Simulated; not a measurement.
Program: an electronic-structure code. Geometries: PBE0-D4/def2-TZVP. ΔE: electronic, gas phase. CBS: MP2 limit from def2 TZ/QZ plus the TZ coupled-cluster correction, frozen cores. Functionals use def2-TZVPP. B3LYP here is the variant with VWN-RPA as its local correlation; programs differ in this. Each species was taken in one conformer, which may not be the lowest.

`O[SiH2]C[SiH](O)F` + `CC1CO1` → `O[Si@@H](F)[C@@H]1CO1` + `CC[SiH2]O`  (formal exchange of groups at the Si–C bond)

`O[SiH2]C[SiH](O)F`:

```xyz
13

O    -0.104   -1.532    1.079
Si    0.420   -1.340   -0.490
C    -0.263    0.298   -1.036
Si   -0.128    1.644    0.242
O    -0.821    1.189    1.640
F     1.436    1.927    0.440
H     0.154   -2.328    1.547
H    -0.083   -2.466   -1.324
H     1.906   -1.353   -0.539
H    -1.322    0.174   -1.289
H     0.257    0.609   -1.949
H    -0.742    2.924   -0.164
H    -0.711    0.251    1.845
```

`CC1CO1`:

Cartesian coordinates in Å:
```
C 0.149 -0.610 -1.079
C -0.166 0.493 -0.120
C -0.135 0.299 1.326
O 0.913 0.985 0.662
H 0.797 -1.352 -0.609
H -0.769 -1.105 -1.409
H 0.658 -0.220 -1.963
H -0.817 1.279 -0.501
H 0.128 -0.680 1.722
H -0.758 0.912 1.972
```

`O[Si@@H](F)[C@@H]1CO1`:

Cartesian coordinates in Å:
```
O 1.397 -1.358 0.432
Si 1.098 0.209 0.756
F 2.332 1.144 0.371
C -0.350 0.717 -0.307
C -1.499 -0.187 -0.439
O -0.522 -0.145 -1.454
H 1.187 -1.624 -0.469
H 0.892 0.353 2.210
H -0.536 1.767 -0.529
H -2.464 0.232 -0.710
H -1.534 -1.108 0.139
```

`CC[SiH2]O`:

```xyz
12

C    -1.140    0.547    0.819
C    -0.632    0.284   -0.596
Si    1.147   -0.285   -0.658
O     1.386   -1.692    0.176
H    -0.537    1.305    1.327
H    -1.108   -0.361    1.428
H    -2.175    0.900    0.820
H    -1.253   -0.470   -1.092
H    -0.709    1.192   -1.207
H     2.014    0.791   -0.092
H     1.555   -0.575   -2.055
H     1.452   -1.636    1.130
```

Q: Is it downhill or uphill in electronic energy at CCSD(T)/CBS, and by how much? (Estimate.)

A: Computed: Uphill: ΔE = +59.8 kJ/mol.

Q: What do these levels give: PBE, B3LYP, MP2/def2-TZVPP, HF/def2-QZVPP, MP2/def2-QZVPP, MP2/CBS(def2)? (Estimate.)

A: the program gave: PBE 57.1, B3LYP 56.6, MP2/def2-TZVPP 60.9, HF/def2-QZVPP 58.9, MP2/def2-QZVPP 61.2, MP2/CBS(def2) 61.4 kJ/mol.

Largest T1 diagnostic among the species: 0.012.

From PBE to PBE0 (25 % exact exchange), in def2-TZVPP and without D4, ΔE moves by +3.5 kJ/mol.

Wall times of runs on species here (10 to 13 atoms): PBE0-D4/def2-TZVPP single point (4 runs), 1.3 to 4.8 s each on 2 to 4 threads, plus one NVIDIA H100 GPU for one of the runs; MP2/def2-QZVPP single point (4 runs), 6 to 37 s each on 2 to 4 threads, plus one NVIDIA H100 GPU for one of the runs; CCSD(T)/def2-TZVPP single point (4 runs), 8.5 s to 4 min each on 2 to 4 threads, plus one NVIDIA H100 GPU for one of the runs; PBE0-D4/def2-TZVP vibrational analysis (2 runs), 65 s to 3.2 min each on 2 to 4 threads. They ran on various AMD EPYC, Arm Neoverse and Intel Xeon processors (where recorded). Some hosts and some GPUs were shared, so the times are rough. The program was a development build.
